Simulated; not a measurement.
Ac48+, 41 electrons, occupied as [Kr] 4d5 (the NIST ground configuration).

Calculated with a radial shooting solver on a logarithmic mesh with Libxc functionals: scalar-relativistic Kohn-Sham, r2SCAN, spin-polarised, spherical densities, finite nucleus; open shells are filled with parallel spins first (spin-orbit coupling, left out, can overturn this in heavy ions); meta-GGA in the generalised Kohn-Sham scheme; Fermi nuclear charge, rms radius 5.6697 fm.

Energy parts (hartree):
part                       energy
total                 -24092.5254
kinetic                28188.2272
electron-nucleus      -56938.4373
Hartree                 5006.8006
exchange-correlation    -349.1160

Orbitals (lengths in bohr, moments of r in powers of bohr; r(max) is where P^2 peaks):
orbital  occ.  eigenvalue (hartree)      <r>      <r^2>    r(max)
1s up       1             -4023.414  0.01433  0.0002873  0.008616
1s down     1             -4023.414  0.01433  0.0002873  0.008616
2s up       1             -815.1596  0.06018   0.004306   0.05078
2s down     1             -814.7666  0.06017   0.004305   0.05077
2p up       3             -698.7119  0.05560   0.003788   0.04302
2p down     3             -698.3865  0.05559   0.003786   0.04301
3s up       1             -266.6998   0.1537    0.02704    0.1428
3s down     1             -266.6057   0.1537    0.02701    0.1428
3p up       3             -233.7856   0.1567    0.02846    0.1445
3p down     3             -233.6585   0.1566    0.02841    0.1445
3d up       5             -204.4176   0.1419    0.02346    0.1178
3d down     5             -204.1368   0.1420    0.02345    0.1180
4s up       1             -120.8992   0.3122     0.1096    0.3061
4s down     1             -120.0304   0.3125     0.1098    0.3060
4p up       3             -108.8944   0.3261     0.1203    0.3203
4p down     3             -108.0430   0.3266     0.1207    0.3204
4d up       5             -97.15395   0.3247     0.1205    0.3152
4d down     0             -96.28914   0.3251     0.1208    0.3152
5s up       0             -67.68517   0.5382     0.3238    0.5520
5s down     0             -67.08052   0.5393     0.3255    0.5518
5p up       0             -62.29590   0.5651     0.3582    0.5818
5p down     0             -61.68576   0.5671     0.3611    0.5832

The highest occupied level is 4d up at -2643.7 eV. Spin moment in Bohr magnetons: 5. The density falls to 0.001 e/bohr^3 at r = 0.89 bohr.

The run behind this took 0.15 s of wall time on one thread (processor not recorded).
